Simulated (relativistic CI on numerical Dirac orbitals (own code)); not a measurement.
Electric-dipole transitions in Pa³⁵⁺

Computed by Dirac-Coulomb-Breit CI, orbitals from a KLI potential per configuration, model QED, unscaled Slater integrals (own radial code, finite nucleus).

Configuration list (outside the closed core [Ar] 3d10): 4s²4p⁶4d¹⁰4f¹⁰, 4s²4p⁶4d⁹4f¹¹, 4s²4p⁶4d¹⁰4f⁹5s, 4s²4p⁶4d⁸4f¹², 4s²4p⁶4d¹⁰4f⁸5s², 4s²4p⁵4d¹⁰4f¹¹, 4s4p⁶4d¹⁰4f¹¹, 4s²4p⁴4d¹⁰4f¹², 4s²4p⁶4d¹⁰4f⁹6s, 4p⁶4d¹⁰4f¹², 4s4p⁶4d⁹4f¹², 4s4p⁵4d¹⁰4f¹², 4p⁶4d¹⁰4f¹¹5s. Levels of other configurations are missing.

| λ vac (nm) | Lower | Upper | A (s⁻¹) | gf | Branching (%) |
| --- | --- | --- | --- | --- | --- |
| 5.0975 | 4s²4p⁶4d¹⁰4f¹⁰ ⁵I8 [1] | 4s²4p⁶4d¹⁰4f⁹5s ³I°7 [188] | 1.19e+05 | 6.95e-07 | 14.5 |
| 5.0991 | 4s²4p⁶4d¹⁰4f¹⁰ ⁵I8 [1] | 4s²4p⁶4d¹⁰4f⁹5s ⁵K°8 [186] | 2.13e+05 | 1.41e-06 | 39.8 |
| 5.1367 | 4s²4p⁶4d¹⁰4f¹⁰ ⁵I8 [1] | 4s²4p⁶4d¹⁰4f⁹5s ¹L°8 [175] | 9.79e+04 | 6.59e-07 | 9.8 |
| 5.2363 | 4s²4p⁶4d¹⁰4f¹⁰ ³G5 [2] | 4s²4p⁶4d¹⁰4f⁹5s ³H°6 [182] | 1.45e+05 | 7.76e-07 | 15.1 |
| 5.2458 | 4s²4p⁶4d¹⁰4f¹⁰ ⁵I8 [1] | 4s²4p⁶4d¹⁰4f⁹5s ³K°8 [150] | 1.33e+05 | 9.32e-07 | 15.0 |
| 5.2604 | 4s²4p⁶4d¹⁰4f¹⁰ ³D2 [3] | 4s²4p⁶4d¹⁰4f⁹5s ⁵F°3 [180] | 3.20e+05 | 9.29e-07 | 19.2 |
| 5.2759 | 4s²4p⁶4d¹⁰4f¹⁰ ³G5 [2] | 4s²4p⁶4d¹⁰4f⁹5s ³G°5 [171] | 1.86e+05 | 8.52e-07 | 10.3 |
| 5.2819 | 4s²4p⁶4d¹⁰4f¹⁰ ⁵I7 [5] | 4s²4p⁶4d¹⁰4f⁹5s ³K°7 [199] | 3.16e+05 | 1.98e-06 | 21.8 |
| 5.3009 | 4s²4p⁶4d¹⁰4f¹⁰ ⁵I7 [5] | 4s²4p⁶4d¹⁰4f⁹5s ³I°6 [193] | 1.48e+05 | 8.12e-07 | 15.4 |
| 5.3129 | 4s²4p⁶4d¹⁰4f¹⁰ ⁵I7 [5] | 4s²4p⁶4d¹⁰4f⁹5s ³I°7 [188] | 2.13e+05 | 1.35e-06 | 25.9 |
| 5.3197 | 4s²4p⁶4d¹⁰4f¹⁰ ⁵I7 [5] | 4s²4p⁶4d¹⁰4f⁹5s ⁵H°6 [184] | 1.57e+05 | 8.65e-07 | 18.1 |
| 5.3277 | 4s²4p⁶4d¹⁰4f¹⁰ ⁵I8 [1] | 4s²4p⁶4d¹⁰4f⁹5s ³K°8 [136] | 7.56e+04 | 5.47e-07 | 20.0 |
| 5.3449 | 4s²4p⁶4d¹⁰4f¹⁰ ³G5 [2] | 4s²4p⁶4d¹⁰4f⁹5s ³G°5 [155] | 2.16e+05 | 1.02e-06 | 16.1 |
| 5.3676 | 4s²4p⁶4d¹⁰4f¹⁰ ⁵I8 [1] | 4s²4p⁶4d¹⁰4f⁹5s ⁵K°9 [130] | 7.63e+04 | 6.26e-07 | 50.2 |
| 5.4002 | 4s²4p⁶4d¹⁰4f¹⁰ ³H6 [4] | 4s²4p⁶4d¹⁰4f⁹5s ³H°5 [160] | 1.96e+05 | 9.41e-07 | 13.6 |
| 5.4023 | 4s²4p⁶4d¹⁰4f¹⁰ ⁵I8 [8] | 4s²4p⁶4d¹⁰4f⁹5s ³I°7 [188] | 1.58e+05 | 1.04e-06 | 19.2 |
| 5.4242 | 4s²4p⁶4d¹⁰4f¹⁰ ⁵F5 [10] | 4s²4p⁶4d¹⁰4f⁹5s ³H°5 [190] | 3.79e+05 | 1.84e-06 | 27.3 |
| 5.4276 | 4s²4p⁶4d¹⁰4f¹⁰ ³H6 [4] | 4s²4p⁶4d¹⁰4f⁹5s ⁷H°6 [151] | 2.37e+05 | 1.36e-06 | 20.9 |
| 5.4376 | 4s²4p⁶4d¹⁰4f¹⁰ ⁵S2 [9] | 4s²4p⁶4d¹⁰4f⁹5s ⁵F°3 [180] | 3.52e+05 | 1.09e-06 | 21.2 |
| 5.4444 | 4s²4p⁶4d¹⁰4f¹⁰ ³F4 [7] | 4s²4p⁶4d¹⁰4f⁹5s ⁵H°5 [162] | 2.04e+05 | 9.96e-07 | 23.2 |
| 5.4460 | 4s²4p⁶4d¹⁰4f¹⁰ ³F4 [7] | 4s²4p⁶4d¹⁰4f⁹5s ³F°4 [161] | 2.08e+05 | 8.32e-07 | 12.7 |
| 5.4706 | 4s²4p⁶4d¹⁰4f¹⁰ ³L9 [16] | 4s²4p⁶4d¹⁰4f⁹5s ³K°8 [195] | 2.88e+05 | 2.20e-06 | 27.7 |
| 5.5292 | 4s²4p⁶4d¹⁰4f¹⁰ ⁵I7 [5] | 4s²4p⁶4d¹⁰4f⁹5s ⁵H°7 [140] | 1.48e+05 | 1.02e-06 | 23.3 |
| 5.5692 | 4s²4p⁶4d¹⁰4f¹⁰ ⁵I8 [8] | 4s²4p⁶4d¹⁰4f⁹5s ³K°8 [150] | 1.27e+05 | 1.00e-06 | 14.3 |
| 5.5786 | 4s²4p⁶4d¹⁰4f¹⁰ ³G5 [2] | 4s²4p⁶4d¹⁰4f⁹5s ⁷F°4 [118] | 1.52e+05 | 6.39e-07 | 19.4 |
| 5.5861 | 4s²4p⁶4d¹⁰4f¹⁰ ³D2 [3] | 4s²4p⁶4d¹⁰4f⁹5s ³F°2 [121] | 5.95e+05 | 1.39e-06 | 39.7 |
| 5.5972 | 4s²4p⁶4d¹⁰4f¹⁰ ³D2 [3] | 4s²4p⁶4d¹⁰4f⁹5s ³D°3 [119] | 3.15e+05 | 1.03e-06 | 18.8 |
| 5.6929 | 4s²4p⁶4d¹⁰4f¹⁰ ³G5 [2] | 4s²4p⁶4d¹⁰4f⁹5s ³G°5 [113] | 6.12e+05 | 3.27e-06 | 29.3 |
| 5.6997 | 4s²4p⁶4d¹⁰4f¹⁰ ¹L8 [30] | 4s²4p⁶4d¹⁰4f⁹5s ¹L°8 [175] | 3.26e+05 | 2.70e-06 | 32.7 |
| 5.7142 | 4s²4p⁶4d¹⁰4f¹⁰ ³F4 [7] | 4s²4p⁶4d¹⁰4f⁹5s ³D°3 [119] | 3.91e+05 | 1.34e-06 | 23.3 |

Terms are leading LS components. Brackets give the number of a level in order of energy, since labels repeat. The list gives strong lines, with weight on those to low levels, without lines whose two gauges differ by over a factor of 2.5, among the lowest 200 of 2979 levels, so that lines to higher ones, which can be the strongest, are missing. Levels whose partners in the same complex of configurations lie outside the list can be far off, and so can their lines. Rates are taken at the computed energies, electric ones in the length gauge.

At this charge energies of transitions that change n are usually good to better than 1 %, and those within a shell (Δn = 0) to a few per cent. Terms inside the open d or f shell come out 10 to 20 % too wide with unscaled integrals.

LS names give the leading component of a level, which can be under half, so a name can repeat, a term be missing and a line seem to break the LS rules.

Time and hardware: the calculation behind this needed 2.5 s (wall time) on one thread (processor not recorded).
